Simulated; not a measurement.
**Molecular dynamics of Cl$_{2}$FGeH**

Input file:

```yaml
crystal:
  periodic: [false, false, false]
  atoms:
    - { symbol: Ge, position_ang: [-0.05458, -0.00803, 0.014873] }
    - { symbol: Cl, position_ang: [0.008458, 0.025292, 2.162965] }
    - { symbol: F, position_ang: [1.596387, 0.027672, -0.546645] }
    - { symbol: Cl, position_ang: [-1.004767, 1.780857, -0.703804] }
    - { symbol: H, position_ang: [-0.736898, -1.279091, -0.52229] }
basis:
  gaussian: { orbitals: def2-SVP }
hamiltonian:
  xc: pbe
  dispersion: d4
md:
  timestep: 0.5
  n_steps: 300
  ensemble: nvt_langevin
  temperature: 100.0
  initial_velocities: maxwell_boltzmann
  seed: 136483
  friction: 1.0
```

Launched with:

```bash
$ dft run input.yaml --threads 1 --pin off --max-ram 2048MiB --backend cpu --events-out ev --progress --plain --runs-dir out
```

It starts from a relaxed structure.

Output, in part (one step line in 6, the closing report, with atoms numbered from 0):

```
md step     0: t =     0.00 fs  T =    80.0 K  F+E_penalty+E_count = -84261.50021785 eV  E_kin = 0.051704 eV  (25 SCF iters)
md step     6: t =     3.00 fs  T =   139.8 K  F+E_penalty+E_count = -84261.49587944 eV  E_kin = 0.090340 eV  (20 SCF iters)
md step    12: t =     6.00 fs  T =    98.8 K  F+E_penalty+E_count = -84261.49630457 eV  E_kin = 0.063852 eV  (19 SCF iters)
md step    18: t =     9.00 fs  T =   145.9 K  F+E_penalty+E_count = -84261.49203893 eV  E_kin = 0.094265 eV  (26 SCF iters)
md step    24: t =    12.00 fs  T =   171.4 K  F+E_penalty+E_count = -84261.47899141 eV  E_kin = 0.110803 eV  (26 SCF iters)
md step    30: t =    15.00 fs  T =   152.3 K  F+E_penalty+E_count = -84261.48693123 eV  E_kin = 0.098413 eV  (20 SCF iters)
md step    36: t =    18.00 fs  T =   102.7 K  F+E_penalty+E_count = -84261.48777051 eV  E_kin = 0.066395 eV  (27 SCF iters)
md step    42: t =    21.00 fs  T =   142.7 K  F+E_penalty+E_count = -84261.48614247 eV  E_kin = 0.092207 eV  (19 SCF iters)
md step    48: t =    24.00 fs  T =   121.5 K  F+E_penalty+E_count = -84261.48936565 eV  E_kin = 0.078497 eV  (19 SCF iters)
md step    54: t =    27.00 fs  T =   102.2 K  F+E_penalty+E_count = -84261.48068632 eV  E_kin = 0.066026 eV  (26 SCF iters)
md step    60: t =    30.00 fs  T =   119.3 K  F+E_penalty+E_count = -84261.48629509 eV  E_kin = 0.077073 eV  (19 SCF iters)
md step    66: t =    33.00 fs  T =    71.4 K  F+E_penalty+E_count = -84261.48791429 eV  E_kin = 0.046149 eV  (19 SCF iters)
md step    72: t =    36.00 fs  T =   126.4 K  F+E_penalty+E_count = -84261.48726538 eV  E_kin = 0.081716 eV  (23 SCF iters)
md step    78: t =    39.00 fs  T =   113.8 K  F+E_penalty+E_count = -84261.48472822 eV  E_kin = 0.073535 eV  (19 SCF iters)
md step    84: t =    42.00 fs  T =   102.9 K  F+E_penalty+E_count = -84261.49073489 eV  E_kin = 0.066495 eV  (27 SCF iters)
md step    90: t =    45.00 fs  T =    96.8 K  F+E_penalty+E_count = -84261.48886089 eV  E_kin = 0.062563 eV  (19 SCF iters)
md step    96: t =    48.00 fs  T =   131.5 K  F+E_penalty+E_count = -84261.48700295 eV  E_kin = 0.085005 eV  (26 SCF iters)
md step   102: t =    51.00 fs  T =    35.4 K  F+E_penalty+E_count = -84261.48466267 eV  E_kin = 0.022891 eV  (20 SCF iters)
md step   108: t =    54.00 fs  T =    87.9 K  F+E_penalty+E_count = -84261.47569000 eV  E_kin = 0.056787 eV  (26 SCF iters)
md step   114: t =    57.00 fs  T =    48.7 K  F+E_penalty+E_count = -84261.47768907 eV  E_kin = 0.031492 eV  (20 SCF iters)
md step   120: t =    60.00 fs  T =    83.0 K  F+E_penalty+E_count = -84261.46003479 eV  E_kin = 0.053638 eV  (27 SCF iters)
md step   126: t =    63.00 fs  T =    83.8 K  F+E_penalty+E_count = -84261.45831101 eV  E_kin = 0.054185 eV  (18 SCF iters)
md step   132: t =    66.00 fs  T =   126.3 K  F+E_penalty+E_count = -84261.45921979 eV  E_kin = 0.081611 eV  (22 SCF iters)
md step   138: t =    69.00 fs  T =    56.6 K  F+E_penalty+E_count = -84261.48181903 eV  E_kin = 0.036599 eV  (25 SCF iters)
md step   144: t =    72.00 fs  T =   239.1 K  F+E_penalty+E_count = -84261.48237430 eV  E_kin = 0.154500 eV  (26 SCF iters)
md step   150: t =    75.00 fs  T =   109.7 K  F+E_penalty+E_count = -84261.47934305 eV  E_kin = 0.070894 eV  (19 SCF iters)
md step   156: t =    78.00 fs  T =   105.3 K  F+E_penalty+E_count = -84261.48370149 eV  E_kin = 0.068055 eV  (19 SCF iters)
md step   162: t =    81.00 fs  T =    96.4 K  F+E_penalty+E_count = -84261.48566228 eV  E_kin = 0.062335 eV  (25 SCF iters)
md step   168: t =    84.00 fs  T =    88.7 K  F+E_penalty+E_count = -84261.48913987 eV  E_kin = 0.057335 eV  (26 SCF iters)
md step   174: t =    87.00 fs  T =    82.1 K  F+E_penalty+E_count = -84261.48998605 eV  E_kin = 0.053032 eV  (20 SCF iters)
md step   180: t =    90.00 fs  T =    71.2 K  F+E_penalty+E_count = -84261.47342089 eV  E_kin = 0.046003 eV  (18 SCF iters)
md step   186: t =    93.00 fs  T =   132.6 K  F+E_penalty+E_count = -84261.47065644 eV  E_kin = 0.085682 eV  (27 SCF iters)
md step   192: t =    96.00 fs  T =    93.7 K  F+E_penalty+E_count = -84261.46875419 eV  E_kin = 0.060539 eV  (19 SCF iters)
md step   198: t =    99.00 fs  T =    58.2 K  F+E_penalty+E_count = -84261.46876963 eV  E_kin = 0.037641 eV  (19 SCF iters)
md step   204: t =   102.00 fs  T =   170.1 K  F+E_penalty+E_count = -84261.47270077 eV  E_kin = 0.109927 eV  (25 SCF iters)
md step   210: t =   105.00 fs  T =    73.0 K  F+E_penalty+E_count = -84261.47949812 eV  E_kin = 0.047149 eV  (27 SCF iters)
md step   216: t =   108.00 fs  T =   105.4 K  F+E_penalty+E_count = -84261.47403895 eV  E_kin = 0.068105 eV  (27 SCF iters)
md step   222: t =   111.00 fs  T =    63.0 K  F+E_penalty+E_count = -84261.47218396 eV  E_kin = 0.040709 eV  (27 SCF iters)
md step   228: t =   114.00 fs  T =    57.9 K  F+E_penalty+E_count = -84261.47060922 eV  E_kin = 0.037444 eV  (19 SCF iters)
md step   234: t =   117.00 fs  T =    72.3 K  F+E_penalty+E_count = -84261.47468553 eV  E_kin = 0.046713 eV  (20 SCF iters)
md step   240: t =   120.00 fs  T =    89.3 K  F+E_penalty+E_count = -84261.47641094 eV  E_kin = 0.057696 eV  (20 SCF iters)
md step   246: t =   123.00 fs  T =    58.9 K  F+E_penalty+E_count = -84261.48417301 eV  E_kin = 0.038072 eV  (19 SCF iters)
md step   252: t =   126.00 fs  T =   102.5 K  F+E_penalty+E_count = -84261.48045559 eV  E_kin = 0.066226 eV  (19 SCF iters)
md step   258: t =   129.00 fs  T =   139.3 K  F+E_penalty+E_count = -84261.47914285 eV  E_kin = 0.090002 eV  (20 SCF iters)
md step   264: t =   132.00 fs  T =   133.8 K  F+E_penalty+E_count = -84261.48198938 eV  E_kin = 0.086484 eV  (27 SCF iters)
md step   270: t =   135.00 fs  T =    94.8 K  F+E_penalty+E_count = -84261.48116876 eV  E_kin = 0.061259 eV  (20 SCF iters)
md step   276: t =   138.00 fs  T =    81.0 K  F+E_penalty+E_count = -84261.47667399 eV  E_kin = 0.052343 eV  (20 SCF iters)
md step   282: t =   141.00 fs  T =   100.5 K  F+E_penalty+E_count = -84261.47836981 eV  E_kin = 0.064928 eV  (26 SCF iters)
md step   288: t =   144.00 fs  T =    48.6 K  F+E_penalty+E_count = -84261.47351055 eV  E_kin = 0.031437 eV  (19 SCF iters)
md step   294: t =   147.00 fs  T =    97.9 K  F+E_penalty+E_count = -84261.46966142 eV  E_kin = 0.063287 eV  (19 SCF iters)
md step   300: t =   150.00 fs  T =    97.2 K  F+E_penalty+E_count = -84261.46970914 eV  E_kin = 0.062808 eV  (26 SCF iters)
Total energy: -84261.46973621 eV, -3096.5518983301 hartree
Atom 0 at    -0.049863    -0.013102     0.045723 Å, force     0.196527    -0.069038    -0.202810 eV/Å
Atom 1 at    -0.021611     0.031314     2.202687 Å, force     0.033867    -0.049461    -0.222660 eV/Å
Atom 2 at     1.587037     0.011638    -0.569411 Å, force     0.023323     0.094342     0.225081 eV/Å
Atom 3 at    -1.011976     1.745128    -0.702510 Å, force    -0.083950     0.212118     0.017400 eV/Å
Atom 4 at    -0.668079    -1.254035    -0.606694 Å, force    -0.169768    -0.187960     0.182989 eV/Å
Dipole moment:    -0.250499    -0.238815    -0.010102 e Å
```

All steps were run. A run of 0.15 ps of so small a system gives no equilibrium averages. The friction is so strong that the motion is overdamped, so the time scale means little.

The same pairs are bonded in the first frame and the last. Pairs count as bonded within 1.25 times the sum of covalent radii (0.12 Å more for H–H).

Last frame:

```xyz
5
Properties=species:S:1:pos:R:3
Ge -0.050 -0.013 0.046
Cl -0.022 0.031 2.203
F 1.587 0.012 -0.569
Cl -1.012 1.745 -0.703
H -0.668 -1.254 -0.607
```

Run time: 11 min on 1 thread of AMD EPYC 7R43 64-Core Processor (Zen 3), on a shared host, peak memory 0.13 GiB.
